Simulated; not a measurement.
Relaxation of cis-V(H2O)2(ox)2 (C₄H₄O₁₀V) with UKS PBE-D4/def2-SVP.

```sh
$ dft run in.yaml --threads 2 --pin off --events-out ev --progress --plain --max-ram 31744MiB --backend cuda --devices 0, --max-vram 18GiB
```

```yaml
crystal:
  periodic: [false, false, false]
  atoms:
    - {symbol: C, position_ang: [-2.226240, 1.523430, 0.259250]}
    - {symbol: C, position_ang: [-0.874150, 2.546720, 0.300570]}
    - {symbol: C, position_ang: [0.319010, -2.528820, -0.928350]}
    - {symbol: C, position_ang: [0.479030, -1.458820, -2.238380]}
    - {symbol: O, position_ang: [-0.122140, -0.080690, 2.319820]}
    - {symbol: O, position_ang: [2.319570, -0.011710, 0.151490]}
    - {symbol: O, position_ang: [-1.757960, 0.359770, 0.189530]}
    - {symbol: O, position_ang: [-3.321790, 1.970040, 0.342980]}
    - {symbol: O, position_ang: [-0.993350, 3.709570, 0.495690]}
    - {symbol: O, position_ang: [0.107620, 1.775800, 0.152640]}
    - {symbol: O, position_ang: [0.076080, -1.784670, 0.054510]}
    - {symbol: O, position_ang: [0.485260, -3.693600, -1.067960]}
    - {symbol: O, position_ang: [0.683270, -1.873240, -3.330470]}
    - {symbol: O, position_ang: [0.392440, -0.310600, -1.737560]}
    - {symbol: V, position_ang: [0.049390, -0.002890, 0.053050]}
    - {symbol: H, position_ang: [0.061880, -0.970560, 2.635020]}
    - {symbol: H, position_ang: [-1.020790, 0.125080, 2.594670]}
    - {symbol: H, position_ang: [2.664030, 0.820710, 0.489020]}
    - {symbol: H, position_ang: [2.678850, -0.115530, -0.735530]}
basis:
  gaussian: {orbitals: def2-SVP}
magnetization: {spin_polarized: true, initial_magnetization: 1}
hamiltonian: {xc: pbe, dispersion: d4}
scf: {lower_state_search: "off"}
output: {orbitals: {seedname: orbitals}}
relax: {f_tol: 0.03, max_steps: 70}
```

It took 18 s on 2 threads of AMD EPYC 7R13 on a shared host and a share (18 GiB) of an NVIDIA H100 80GB HBM3, peak host memory 0.91 GiB.

Positions (Å) and forces (eV/Å) at steps 1, 2, 3, 4, 5, 6, 7, 8 of 8:

```xyz
19
step=1 energy=-50323.3872 eV
C    -2.226    1.523    0.259    1.127    3.419    0.111
C    -0.874    2.547    0.301   -3.930    0.159    0.279
C     0.319   -2.529   -0.928    0.740   -0.036   -3.904
C     0.479   -1.459   -2.238   -0.129   -3.500    1.020
O    -0.122   -0.081    2.320    0.908    0.585   -0.847
O     2.320   -0.012    0.151   -0.951   -0.621    0.678
O    -1.758    0.360    0.190    0.206   -3.449   -0.359
O    -3.322    1.970    0.343   -1.848    0.308    0.083
O    -0.993    3.710    0.496    0.289    1.737    0.194
O     0.108    1.776    0.153    3.607    0.199   -0.341
O     0.076   -1.785    0.055   -0.799   -0.305    3.555
O     0.485   -3.694   -1.068    0.104   -1.759    0.252
O     0.683   -1.873   -3.330    0.296   -0.245   -1.844
O     0.392   -0.311   -1.738   -0.252    3.488    0.302
V     0.049   -0.003    0.053    0.815   -0.014    0.920
H     0.062   -0.971    2.635    0.055   -0.740    0.252
H    -1.021    0.125    2.595   -0.770    0.066    0.195
H     2.664    0.821    0.489    0.267    0.685    0.178
H     2.679   -0.116   -0.736    0.265    0.022   -0.725
19
step=2 energy=-50324.2021 eV
C    -2.223    1.593    0.244    0.591    2.125    0.066
C    -0.883    2.608    0.306   -2.376   -0.045    0.053
C     0.321   -2.589   -0.938    0.386    0.149   -2.365
C     0.464   -1.527   -2.237   -0.113   -2.178    0.526
O     0.002   -0.147    2.283    0.239    0.172   -0.377
O     2.271    0.044    0.264   -0.385   -0.158    0.153
O    -1.758    0.387    0.160   -0.141   -1.498   -0.007
O    -3.340    2.037    0.292   -0.225   -0.341   -0.004
O    -0.990    3.792    0.470    0.428    0.074   -0.007
O     0.139    1.822    0.155    1.832    0.520    0.034
O     0.073   -1.831    0.086   -0.239   -0.594    1.811
O     0.456   -3.774   -1.069   -0.074   -0.099    0.426
O     0.635   -1.937   -3.355    0.045    0.358   -0.211
O     0.365   -0.335   -1.740    0.070    1.519   -0.089
V     0.067   -0.003    0.074    0.111   -0.012    0.098
H     0.166   -1.076    2.532   -0.045   -0.134   -0.007
H    -0.924    0.031    2.533   -0.223   -0.045    0.112
H     2.549    0.923    0.587   -0.001    0.124   -0.032
H     2.609   -0.017   -0.649    0.121    0.063   -0.181
19
step=3 energy=-50324.5418 eV
C    -2.180    1.648    0.225    0.489    0.879    0.033
C    -0.874    2.639    0.292   -0.955   -0.565    0.113
C     0.307   -2.621   -0.933    0.158    0.582   -0.966
C     0.436   -1.585   -2.200    0.029   -0.913    0.481
O     0.031   -0.204    2.240   -0.153   -0.502    0.166
O     2.227    0.106    0.289    0.207    0.538   -0.045
O    -1.736    0.394    0.185   -0.061   -0.154    0.038
O    -3.307    2.078    0.254    0.169   -0.381   -0.041
O    -0.970    3.829    0.439    0.332   -0.188   -0.103
O     0.211    1.862    0.206    0.377    0.380    0.064
O     0.105   -1.877    0.160    0.021   -0.394    0.406
O     0.418   -3.812   -1.056   -0.106    0.187    0.336
O     0.593   -1.978   -3.329   -0.075    0.384    0.169
O     0.392   -0.345   -1.716    0.027    0.160   -0.055
V     0.095   -0.005    0.105   -0.454    0.030   -0.531
H     0.206   -1.172    2.374   -0.096    0.443   -0.048
H    -0.915   -0.093    2.498    0.230   -0.033   -0.057
H     2.391    1.032    0.605   -0.070   -0.448   -0.168
H     2.570    0.104   -0.636   -0.070   -0.006    0.208
19
step=4 energy=-50324.6267 eV
C    -2.169    1.730    0.288    0.162    0.235   -0.128
C    -0.876    2.638    0.363   -0.196   -0.054   -0.308
C     0.364   -2.620   -0.926   -0.050    0.082   -0.177
C     0.505   -1.670   -2.183   -0.402   -0.231    0.140
O     0.032   -0.233    2.153   -0.199   -0.080    0.187
O     2.148    0.140    0.284    0.180    0.066   -0.178
O    -1.779    0.448    0.203    0.094   -0.249   -0.112
O    -3.291    2.165    0.271   -0.026   -0.146    0.098
O    -0.930    3.837    0.427    0.194    0.058    0.160
O     0.223    1.873    0.235   -0.052    0.046    0.084
O     0.135   -1.884    0.176    0.031   -0.069   -0.088
O     0.401   -3.819   -1.013    0.058   -0.069    0.199
O     0.592   -2.069   -3.314    0.192    0.139   -0.023
O     0.418   -0.398   -1.760   -0.063    0.260    0.089
V     0.016    0.002    0.010    0.075   -0.029    0.085
H     0.292   -1.173    2.290   -0.045    0.077   -0.099
H    -0.907   -0.196    2.449    0.201    0.003   -0.072
H     2.290    1.034    0.667   -0.061   -0.030   -0.070
H     2.538    0.195   -0.620   -0.093   -0.009    0.213
19
step=5 energy=-50324.6734 eV
C    -2.145    1.733    0.280   -0.051   -0.027   -0.064
C    -0.860    2.638    0.368    0.047    0.031   -0.083
C     0.363   -2.623   -0.899   -0.051    0.015    0.057
C     0.471   -1.682   -2.157   -0.125    0.006   -0.018
O     0.013   -0.251    2.162   -0.097   -0.002   -0.037
O     2.181    0.171    0.279   -0.063   -0.019   -0.083
O    -1.749    0.444    0.184   -0.181    0.083   -0.031
O    -3.275    2.145    0.300    0.120   -0.093    0.026
O    -0.895    3.833    0.502    0.042    0.016    0.044
O     0.240    1.874    0.233   -0.065    0.072    0.054
O     0.131   -1.881    0.199    0.060   -0.083   -0.068
O     0.452   -3.821   -0.955    0.029   -0.046    0.037
O     0.599   -2.067   -3.289    0.053    0.087    0.058
O     0.381   -0.400   -1.737    0.004   -0.069   -0.163
V     0.032    0.006    0.020    0.190    0.042    0.093
H     0.209   -1.216    2.178   -0.046   -0.019    0.064
H    -0.944   -0.190    2.378    0.100   -0.054    0.064
H     2.245    1.103    0.584    0.033    0.031   -0.042
H     2.550    0.181   -0.632    0.001    0.031    0.093
19
step=6 energy=-50324.6848 eV
C    -2.140    1.740    0.250    0.095   -0.074    0.009
C    -0.855    2.649    0.350    0.023   -0.020    0.058
C     0.352   -2.627   -0.899    0.021    0.038    0.050
C     0.445   -1.682   -2.158    0.050    0.013    0.064
O    -0.001   -0.298    2.176   -0.125   -0.019    0.040
O     2.183    0.208    0.271    0.026    0.037   -0.043
O    -1.747    0.451    0.165   -0.002    0.080   -0.045
O    -3.269    2.148    0.279   -0.069    0.019   -0.013
O    -0.886    3.842    0.510    0.008   -0.034   -0.034
O     0.244    1.881    0.239   -0.054    0.034    0.015
O     0.139   -1.883    0.201    0.036   -0.046   -0.102
O     0.465   -3.824   -0.949   -0.027    0.029    0.000
O     0.594   -2.060   -3.289   -0.024    0.015   -0.030
O     0.370   -0.399   -1.737   -0.048   -0.041   -0.027
V     0.041    0.009    0.029    0.019   -0.055    0.109
H     0.177   -1.267    2.209   -0.005    0.086   -0.041
H    -0.943   -0.220    2.448    0.123    0.010   -0.032
H     2.256    1.154    0.535   -0.032   -0.067   -0.030
H     2.572    0.178   -0.630   -0.016   -0.005    0.051
19
step=7 energy=-50324.6889 eV
C    -2.145    1.732    0.244   -0.029   -0.028   -0.013
C    -0.862    2.639    0.367    0.018    0.035    0.022
C     0.369   -2.622   -0.907    0.007   -0.035    0.005
C     0.446   -1.673   -2.163    0.007    0.041   -0.024
O     0.013   -0.278    2.177   -0.110   -0.026    0.005
O     2.177    0.190    0.280    0.008    0.026   -0.061
O    -1.752    0.446    0.145    0.047    0.018   -0.010
O    -3.275    2.141    0.260   -0.010    0.012    0.002
O    -0.895    3.831    0.529    0.003   -0.008   -0.011
O     0.238    1.874    0.261    0.011   -0.023    0.006
O     0.157   -1.886    0.196    0.010    0.028    0.014
O     0.484   -3.818   -0.963   -0.008    0.009    0.005
O     0.585   -2.045   -3.297   -0.001   -0.017   -0.007
O     0.355   -0.394   -1.740   -0.020   -0.018    0.031
V     0.036    0.004    0.031   -0.006   -0.015    0.001
H     0.143   -1.254    2.197    0.015    0.005    0.015
H    -0.908   -0.149    2.491    0.083   -0.006   -0.030
H     2.236    1.148    0.495    0.006    0.003    0.009
H     2.597    0.112   -0.603   -0.029   -0.001    0.041
19
step=8 energy=-50324.6906 eV
C    -2.140    1.740    0.239    0.006   -0.005    0.009
C    -0.853    2.641    0.376   -0.021    0.002   -0.006
C     0.380   -2.624   -0.903   -0.002   -0.001   -0.026
C     0.442   -1.676   -2.162    0.008    0.010    0.007
O    -0.007   -0.285    2.179   -0.006    0.005   -0.013
O     2.177    0.200    0.267   -0.011   -0.002   -0.006
O    -1.749    0.453    0.135   -0.003   -0.005   -0.002
O    -3.269    2.152    0.249   -0.002    0.002   -0.003
O    -0.881    3.833    0.535    0.005    0.008    0.001
O     0.243    1.869    0.280    0.025   -0.002   -0.003
O     0.178   -1.885    0.201   -0.005    0.003    0.028
O     0.492   -3.821   -0.956    0.000   -0.007    0.004
O     0.576   -2.051   -3.296   -0.002   -0.003   -0.002
O     0.343   -0.399   -1.738   -0.001    0.001   -0.003
V     0.035    0.000    0.035    0.006   -0.002    0.010
H     0.152   -1.256    2.213   -0.007   -0.005    0.005
H    -0.933   -0.176    2.482    0.010   -0.009   -0.002
H     2.231    1.157    0.486    0.002    0.002   -0.008
H     2.584    0.126   -0.622   -0.002    0.007    0.008
```
